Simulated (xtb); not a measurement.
xtb input (GFN2-xTB):

```bash
xtb mol.xyz --gfn 2 --ohess tight --chrg 1 --uhf 0
```
mol.xyz:
```
15

F      0.82660729     0.93287361    -1.45432832
H     -0.15247262     0.95147452    -1.42534590
O     -0.54330163     0.22261902     0.36335377
H     -0.25944677    -0.57582925     0.77917586
H      0.18187990     0.81789098     0.56002592
O      1.91222658    -0.42436792     0.12912731
H      1.43983181    -0.67778663    -0.63971700
H      2.32022113     0.39316523    -0.07761755
O     -1.80584904     1.87027905    -0.65182065
H     -2.33780753     1.12425215    -0.25038699
H     -2.15805461     2.63509341    -0.26830463
O      0.53153577    -2.44211162     1.15242955
H      0.04831280    -3.10305202     0.60624906
H      1.34728697    -2.30235032     0.73038074
H     -1.50297202     0.56580286     0.53392907
```

End of the output:

```
           -------------------------------------------------
          | TOTAL ENERGY              -25.662877962244 Eh   |
          | TOTAL ENTHALPY            -25.536844713205 Eh   |
          | TOTAL FREE ENERGY         -25.591733157535 Eh   |
          | GRADIENT NORM               0.000520397402 Eh/α |
          | HOMO-LUMO GAP              11.572418442365 eV   |
           -------------------------------------------------

------------------------------------------------------------------------
------------------------------------------------------------------------
 total:
 SCF:
 ANC optimizer:
 analytical hessian:
Note: The following floating-point exceptions are signalling: IEEE_INVALID_FLAG IEEE_UNDERFLOW_FLAG IEEE_DENORMAL
normal termination of xtb
```

It need not be the lowest isomer of its formula.
